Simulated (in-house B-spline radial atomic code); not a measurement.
How numerical settings move a run on Db, [Rn] 5f14 6d3 7s2. Computed with an all-electron radial atomic-structure program (B-spline basis): Dirac-Kohn-Sham BLYP, spherical fractional occupations, Fermi nucleus of rms radius 5.95995 fm.

Command:
```bash
python run_scf.py task.json out
```
Settings of the sound reference run:
```
Z                105
electrons        105
configuration    [Rn] 5f14 6d3 7s2
hamiltonian      dirac
method           b88,lyp
spin_polarised   False
nucleus          fermi
rms_radius       5.959948
mass_number      268
atomic_mass      268.1257
speed_of_light   137.036
knot_spacing     0.22
spline_order     8
gauss_points     12
box_radius       50
max_iterations   70
damping          0.5
damped_steps     3
diis_vectors     10
tolerance        1e-08
start            Thomas-Fermi
```

Time taken, with all properties: 1.9 s on 1 thread of Arm Neoverse V2, with other jobs on the host.

It converges in 11 iterations to -39720.760570 hartree, with 6d5/2 at -2.42275 eV. The other runs change the listed settings, some to values that make no sense; their results aren't properties of the atom or ion. Radii are in bohr (the nuclear one in fm), a minus after a letter asks for a j subshell, and «unchanged» means within 1e-8 hartree. The run stops when the residual is below 10 × tolerance × max(1, Z/10), or a noise floor if that is larger, and the energy moves by less than 1e-8 × √|E| hartree; so very loose and very tight tolerances often act alike.

```tsv
changed settings	outcome
spline_order = 6	converged in 11 iterations, energy +6.43e-05 hartree from the reference, 6d5/2 level -1.2e-06 eV
electrons = 113, configuration = [Rn] 5f14 6d3 7s2 9s2 9p6, max_iterations = 60	not converged after 60 iterations, last residual 1.9e-03
knot_spacing = 2, gauss_points = 5, max_iterations = 100	converged in 10 iterations, energy +1.14e+04 hartree from the reference, 6d5/2 level -3.7e+01 eV (the program warns: 6d5/2 reaches the box edge; 2s1/2 reaches the box edge)
box_radius = 7.5, first_knot = 9.52e-07, max_iterations = 60, tolerance = 1e-06	converged in 10 iterations, energy +1.24e-02 hartree from the reference, 6d5/2 level +5.3e-01 eV (the program warns: 6d5/2 reaches the box edge; 6p3/2 reaches the box edge)
diis_vectors = 1	not converged after 70 iterations, last residual 7.9e+00, last energy +2.70e+03 hartree from the reference
knot_spacing = 0.1, spline_order = 6, first_knot = 0.00286, max_iterations = 60, damping = 0	converged in 13 iterations, energy +2.08e+01 hartree from the reference, 6d5/2 level -6.2e-03 eV
diis_vectors = 0	converged in 18 iterations, energy unchanged, 6d5/2 level -4.3e-05 eV
damped_steps = 8	converged in 13 iterations, energy unchanged, 6d5/2 level -6.3e-05 eV
spline_order = 3	converged in 11 iterations, energy +1.80e+00 hartree from the reference, 6d5/2 level -1.4e-02 eV
diis_vectors = 2	converged in 16 iterations, energy unchanged, 6d5/2 level -5.0e-06 eV
spline_order = 5	converged in 11 iterations, energy +1.55e-03 hartree from the reference, 6d5/2 level -2.7e-05 eV
spline_order = 10	converged in 11 iterations, energy +3.83e-06 hartree from the reference, 6d5/2 level -7.0e-07 eV
spline_order = 7	converged in 11 iterations, energy -7.10e-06 hartree from the reference, 6d5/2 level -8.6e-07 eV
damped_steps = 0	converged in 9 iterations, energy unchanged, 6d5/2 level +5.1e-05 eV
```

Q: What happens with diis_vectors = 20?

A: Converged in 11 iterations, energy unchanged.

Q: What happens with method = r2scan?

A: Stopped with error: meta-GGAs are not served with the Dirac Hamiltonian.

Q: What happens with electrons = 106, configuration = [Rn] 5f14 6d3 7s3, max_iterations = 100?

A: Stopped with error: shell 7s holds at most 2 electrons.

Q: What happens with knot_spacing = 1, box_radius = 7.5, max_iterations = 50?

A: Converged in 9 iterations, energy +6.93e+02 hartree from the reference, 6d5/2 level -1.6e+00 eV (the program warns: 6d5/2 reaches the box edge; 2s1/2 reaches the box edge).
